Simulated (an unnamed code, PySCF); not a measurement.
In(F)(Cl)2(OH2) (Cl₂FH₂InO), SMILES O.[F][In]([Cl])[Cl] (of its parts, which are bonded in the computed structure), neutral, multiplicity 1. Atoms are numbered in the order given.

```xyz
7

In     0.1391     0.0782    -0.0239
F      0.8588     1.8090    -0.6770
Cl     1.3681    -1.0768     1.5694
Cl    -1.4552    -0.9206    -1.4028
O     -1.1470     1.6976     0.9520
H     -2.0558     1.7495     0.6254
H     -0.6350     2.3771     0.4660
```
Charge 0, spin multiplicity 1.

Geometry: PBE0-D3(BJ)/def2-SVP. The structure was generated by enumeration; whether it is a known compound was not checked. The def2 effective core potentials stand for the cores of In; spin–orbit coupling is left out.

Two levels are set side by side: PBE-D3(BJ)/def2-SVP (unnamed code) and PBE0-D3(BJ)/def2-SVP (unnamed code). Each level has its own optimised geometry; the coordinates shown are those of the second. Frequencies come from the Hessian of PySCF at each geometry. Differences are taken from unrounded values.

```csv
quantity,PBE0-D3(BJ)
mean bond length (Å),1.812
bond In1–F2 (Å),1.985
bond In1–Cl3 (Å),2.320
bond In1–Cl4 (Å),2.333
bond In1–O5 (Å),2.287
bond O5–H6 (Å),0.967
bond O5–H7 (Å),0.980
highest harmonic wavenumber (cm⁻¹),3879
mean harmonic wavenumber (cm⁻¹),865
zero-point energy (kcal/mol),18.54
```

Task: What does PBE-D3(BJ) give, and how far is it from PBE0-D3(BJ)? (An estimate is asked for; the answer gives what the named calculation found.)

Result: 
```csv
quantity,PBE-D3(BJ),PBE-D3(BJ) minus PBE0-D3(BJ)
mean bond length (Å),1.835,0.024
bond In1–F2 (Å),2.020,0.035
bond In1–Cl3 (Å),2.339,0.019
bond In1–Cl4 (Å),2.352,0.020
bond In1–O5 (Å),2.321,0.035
bond O5–H6 (Å),0.979,0.012
bond O5–H7 (Å),1.001,0.021
highest harmonic wavenumber (cm⁻¹),3699,-180
mean harmonic wavenumber (cm⁻¹),833,-31
zero-point energy (kcal/mol),17.87,-0.67
```

GGA bonds tend to be longer and softer than those of functionals with exact exchange. Differences between two approximate levels are no errors against the true value.
